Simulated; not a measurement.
Coupled-cluster diagnostics for Cd2Te.

Geometry of the singlet (PBE0-D4/def2-TZVP):

```xyz
3

Cd   -1.113    0.488   -1.065
Cd   -0.429   -0.378    1.511
Te    1.542   -0.110   -0.446
```

In the def2 sets Cd, Te take a core potential; there is no spin–orbit coupling. Correlated methods freeze 4 core orbitals; core or outer-core shells of Cd, Te are correlated, in sets that lack core-valence functions. Another isomer (triplet) lies 0.43 eV lower at PBE0-D4/def2-TZVP; other spin states weren't run for this one.

(1) Estimate the CCSD(T) correlation energy, the shares of MP2 and (T), T1 and the reference's ⟨S²⟩ for: charge 0, singlet, own geometry in def2-TZVPP; and the rough time on 4 threads of Arm Neoverse V1 on a shared host.

Answers

(1) 
```csv
state,basis,correlation (eV),MP2 share (%),(T) share (%),T1,⟨S²⟩ (pure),wall time,remarks
"charge 0, singlet, own geometry",def2-TZVPP,-50.296,102.0,3.2,0.021,0.00 (0.00),80 s,"large T1, restricted SCF unstable"
```
Customary marks for T1 are 0.02 (closed shells), 0.045 (open shells) and about 0.05 (3d metals). T1 exceeds 0.02 in 1 of 1 rows and 0.045 in 0; the higher it lies, the less the single-reference result can be trusted.
